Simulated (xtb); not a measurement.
The aim was a calculation of disilylmethane (CH$_{8}$Si$_{2}$), singlet, geometry from GFN2-xTB with GFN2-xTB with ALPB(water) in xtb.

Here is a job for xtb.
```
$ xtb mol.xyz --gfn 2 --chrg 0 --uhf 0 --alpb water --json

# file mol.xyz
11

Si    1.46950070    0.67524300   -0.00431472
C     0.24995850   -0.77336248   -0.14074454
Si   -1.58286457   -0.32449931    0.06814671
H     2.83970087    0.18299439   -0.18517777
H     1.18101404    1.66895244   -1.04054280
H     1.35867644    1.29737643    1.31671504
H     0.51380546   -1.52489859    0.60468436
H     0.38453397   -1.25453083   -1.11051382
H    -1.98252766    0.63279647   -0.96544211
H    -1.64946478   -0.14878338    0.46524742
H    -2.40299462   -1.53414758   -0.06071914
```

What the program printed (banner, timings and long lists left out):

```
   ID    Z sym.   atoms
    1   14 Si     1, 3
    2    6 C      2
    3    1 H      4-11

           -------------------------------------------------
          |                Calculation Setup                |
           -------------------------------------------------

           -------------------------------------------------
          |                 G F N 2 - x T B                 |
           -------------------------------------------------

      * Solvation model:               ALPB
        Solvent                        water
        Parameter file                 internal GFN2-xTB/ALPB
        Dielectric constant                8.0200E+01
        Reference state                gsolv [1 M gas/solution]
        Free energy shift                  1.0808E-03 Eh       6.7819E-01 kcal/mol
        Temperature                        2.9815E+02 K
        Density                            1.0000E+00 kg/L
        Solvent mass                       1.8000E+01 g/mol
        Interaction kernel             P16
        Born radius scaling (c1)           1.4744E+00
        Born radii integrator          GBOBC
        Born offset                        0.0000E+00 a0       0.0000E+00 AA
        H-bond correction              true
        Ion screening                  false
        Surface tension                    1.0000E-05 Eh       1.5569E+01 dyn/cm
        Grid points                               230 per atom

          ...................................................
          :                      SETUP                      :
          :.................................................:
          :  # basis functions                  32          :
          :  # atomic orbitals                  30          :
          :  # shells                           16          :
          :  # electrons                        20          :
          :  max. iterations                   250          :
          :  Hamiltonian                  GFN2-xTB          :
          :  restarted?                      false          :
          :  GBSA solvation                   true          :
          :  PC potential                    false          :
          :  electronic temp.          300.0000000     K    :
          :  accuracy                    1.0000000          :
          :  -> integral cutoff          0.2500000E+02      :
          :  -> integral neglect         0.1000000E-07      :
          :  -> SCF convergence          0.1000000E-05 Eh   :
[...]
     7   1 H        0.925     0.025     2.656     2.549
     8   1 H        0.925     0.016     2.801     2.617
     9   1 H        0.918    -0.171     8.848     4.652
    10   1 H        0.937     0.106     1.734     2.059
    11   1 H        0.917    -0.171     8.875     4.659

 Mol. C6AA /au·bohr⁶  :       1832.266777
 Mol. C8AA /au·bohr⁸  :      66298.012111
 Mol. α(0) /au        :         73.822114

Wiberg/Mayer (AO) data.
largest (>0.10) Wiberg bond orders for each atom

 ---------------------------------------------------------------------------
     #   Z sym  total        # sym  WBO       # sym  WBO       # sym  WBO
 ---------------------------------------------------------------------------
     1  14 Si   3.627 --     2 C    0.904     6 H    0.897     5 H    0.896
                             4 H    0.891
     2   6 C    3.961 --     3 Si   0.995     8 H    0.977     7 H    0.971
                             1 Si   0.904
     3  14 Si   3.880 --     2 C    0.995    10 H    0.970     9 H    0.929
                            11 H    0.925
     4   1 H    0.986 --     1 Si   0.891
     5   1 H    0.987 --     1 Si   0.896
     6   1 H    0.988 --     1 Si   0.897
     7   1 H    0.999 --     2 C    0.971
     8   1 H    1.000 --     2 C    0.977
     9   1 H    0.971 --     3 Si   0.929
    10   1 H    0.989 --     3 Si   0.970
    11   1 H    0.970 --     3 Si   0.925
 ---------------------------------------------------------------------------

Topologies differ in total number of bonds
Writing topology from bond orders to xtbtopo.mol

molecular dipole:
                 x           y           z       tot (Debye)
 q only:        0.177       0.251       0.516
   full:        0.216       0.048       0.444       1.261
molecular quadrupole (traceless):
                xx          xy          yy          xz          yz          zz
 q only:       -0.844      -1.180      -0.565      -2.452       0.305       1.409
  q+dip:       -2.245      -2.454       0.490      -2.249      -0.397       1.755
   full:       -2.075      -2.002       0.279      -2.408       0.111       1.797

           -------------------------------------------------
          | TOTAL ENERGY                5.982928003173 Eh   |
          | GRADIENT NORM              75.712999365285 Eh/α |
          | HOMO-LUMO GAP               5.255350744281 eV   |
           -------------------------------------------------

normal termination of xtb
```

### Question
Diagnose this run.

### Answer
Atom 10 was placed far too close to atom 3. The run ends without an error, but with the wrong result: 5.98293 Eh against -9.66382 Eh for the correct input (15.65 Eh). Signs: gap 5.26 eV in place of 5.57 eV; gradient norm 75.713 Eh/bohr in place of 0.005 Eh/bohr. Mend: move it back to a bonding distance.
```diff
-H    -1.64946478   -0.14878338    0.46524742
+H     -1.80486526     0.26122046     1.39181573
```
